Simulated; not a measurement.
Calculated with an electronic-structure code (gas phase, PBE0-D4/def2-TZVP geometries, no zero-point term in ΔE). CCSD(T)/CBS adds triple-zeta CCSD(T) − MP2 to the extrapolated MP2 energy (def2 sets, frozen cores). This one scheme is used for every species. DFT in def2-TZVPP. B3LYP here is the variant with VWN-RPA as its local correlation; programs differ in this. Each species was taken in one conformer, which may not be the lowest.

`C=C(O)B(C)N` + `PS` → `CB(N)P` + `C=C(O)S`  (formal exchange of groups at a B–C bond)

`C=C(O)B(C)N`:

Cartesian coordinates in Å:
```
C 0.800 -1.839 -0.436
C -0.113 -1.099 0.193
O -1.020 -1.740 1.006
B -0.133 0.472 0.139
C 0.493 1.279 -1.055
N -0.757 1.137 1.203
H 0.830 -2.918 -0.332
H 1.548 -1.362 -1.055
H -1.773 -1.159 1.138
H 1.557 1.044 -1.164
H 0.026 1.002 -2.004
H 0.408 2.363 -0.939
H -1.052 0.679 2.049
H -0.812 2.140 1.255
```

`PS`:

Cartesian coordinates in Å:
```
P -0.660 -0.327 -0.317
S 0.974 0.803 0.412
H -0.905 -1.078 0.862
H 0.091 -1.371 -0.916
H 0.500 1.973 -0.041
```

`CB(N)P`:

```xyz
11

C    -0.877   -0.241   -1.122
B     0.062   -0.142    0.136
N    -0.397   -0.509    1.400
P     1.917    0.364   -0.094
H    -0.401   -0.793   -1.938
H    -1.838   -0.719   -0.907
H    -1.085    0.759   -1.517
H     0.154   -0.452    2.239
H    -1.327   -0.862    1.553
H     2.105    1.069    1.124
H     1.686    1.525   -0.873
```

`C=C(O)S`:

```xyz
8

C     0.743    0.754    0.776
C    -0.050    0.084   -0.051
O    -1.347    0.433   -0.235
S     0.547   -1.269   -1.018
H     0.386    1.655    1.258
H     1.742    0.401    0.983
H    -1.636    0.099   -1.090
H    -0.385   -2.157   -0.622
```

```csv
level,ΔE (kcal/mol),difference from CCSD(T)/CBS
PBE-D4,8.4,-1.9
r2SCAN-D4,9.2,-1.1
PBE0-D4,9.1,-1.2
B3LYP-D4,10.3,0.0
ωB97X-V,9.6,-0.7
ωB97M-V,10.7,0.4
B2PLYP,10.2,-0.1
PBE,8.4,-1.9
r2SCAN,9.2,-1.1
PBE0,9.0,-1.3
B3LYP,10.4,0.1
HF/def2-TZVPP,12.0,1.7
MP2/def2-TZVPP,9.4,-0.9
SCS-MP2/def2-TZVPP,10.0,-0.3
CCSD/def2-TZVPP,10.4,0.1
CCSD(T)/def2-TZVPP,9.9,-0.4
HF/def2-QZVPP,12.1,1.8
MP2/def2-QZVPP,9.7,-0.6
SCS-MP2/def2-QZVPP,10.3,0.0
HF/CBS(def2),12.1,1.8
MP2/CBS(def2),9.8,-0.5
CCSD/CBS(def2),10.8,0.5
CCSD(T)/CBS,10.3,0
```

Largest T1 diagnostic among the species: 0.013.

In def2-TZVPP, CCSD(T) changes the Hartree–Fock value by −2.2 kcal/mol (the triples alone add −0.5 kcal/mol) and MP2 changes it by −2.6 kcal/mol.

CCSD(T)/CBS has its own doubt, a few kJ/mol and more with outer-core shells, so smaller differences from it don't rank the levels.

Wall times of runs on species here (5 to 14 atoms): PBE-D4/def2-TZVPP single point (4 runs), 0.95 to 3.6 s each on 2 to 4 threads; B3LYP-D4/def2-TZVPP single point (4 runs), 1.5 to 6.5 s each on 2 to 4 threads; wB97X-V/def2-TZVPP single point (4 runs), 3.1 to 11 s each on 2 to 4 threads; PBE0-D4/def2-TZVP relaxation (4 runs), 6 to 42 s each on 2 to 4 threads; CCSD(T)/def2-QZVPP single point, 47 s on 2 threads; CCSD(T)/def2-TZVPP single point (4 runs), 4.2 s to 20 min each on 2 to 4 threads. They ran on Arm Neoverse V1 or Arm Neoverse V2. The hosts were shared, so the times are rough. The program was a development build.
